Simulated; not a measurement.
Species: Pt3+. Configuration: [Xe] 4f14 5d7.

Calculated with a radial shooting solver on a logarithmic mesh with Libxc functionals: non-relativistic Kohn-Sham, PBEsol, spin-polarised, spherical densities, point nucleus; open shells are filled with parallel spins first (spin-orbit coupling, left out, can overturn this in heavy ions); relativity is left out, which matters for an element this heavy.

Energy parts (hartree):
total: -17328.3139
kinetic: 17323.7164
electron-nucleus: -41182.8123
Hartree: 6860.0942
exchange-correlation: -329.3122

Orbitals (lengths in bohr, moments of r in powers of bohr; r(max) is where P^2 peaks):
orbital,occ.,eigenvalue (hartree),r(max)
1s up,1,-2615.435,0.01288
1s down,1,-2615.434,0.01288
2s up,1,-436.2903,0.07007
2s down,1,-436.2810,0.07007
2p up,3,-419.2988,0.05435
2p down,3,-419.2916,0.05435
3s up,1,-102.6030,0.1917
3s down,1,-102.5989,0.1917
3p up,3,-94.61205,0.1803
3p down,3,-94.60794,0.1803
3d up,5,-79.69374,0.1418
3d down,5,-79.68737,0.1418
4s up,1,-22.43320,0.4283
4s down,1,-22.42566,0.4283
4p up,3,-19.00851,0.4278
4p down,3,-19.00046,0.4278
4d up,5,-12.71978,0.4210
4d down,5,-12.71005,0.4210
4f up,7,-4.32963,0.3792
4f down,7,-4.31628,0.3791
5s up,1,-4.25143,0.9562
5s down,1,-4.18326,0.9536
5p up,3,-3.17590,1.016
5p down,3,-3.10242,1.012
5d up,5,-1.49601,1.217
5d down,2,-1.41745,1.213
6s up,0,-1.07363,2.292
6s down,0,-1.02907,2.327
6p up,0,-0.82586,2.626
6p down,0,-0.79221,2.679

The highest occupied level is 5d down at -38.571 eV. Virial ratio -V/T = 2.00027. The spin density at the nucleus is -2.208 e/bohr^3 (1s -0.047, 2s -0.205, 3s -0.162, 4s 0.193, 5s -1.987). The electron density at the nucleus is 3.402e+05 e/bohr^3. For comparison, the ionisation energy in NIST's Atomic Spectra Database is 43 eV (theoretical). In exact Kohn-Sham theory the highest level is minus the ionisation energy, but local and semilocal functionals leave it too shallow, through self-interaction and a potential that decays too fast; potentials with the right tail come closer. Spin moment in Bohr magnetons: 3. Summed over all electrons, <r^2> = 38.00 bohr^2, which gives a Langevin (diamagnetic) susceptibility term of -30.1 x 10^-6 cm^3/mol.

Cost: the calculation behind this needed 0.27 s on one thread (processor not recorded).
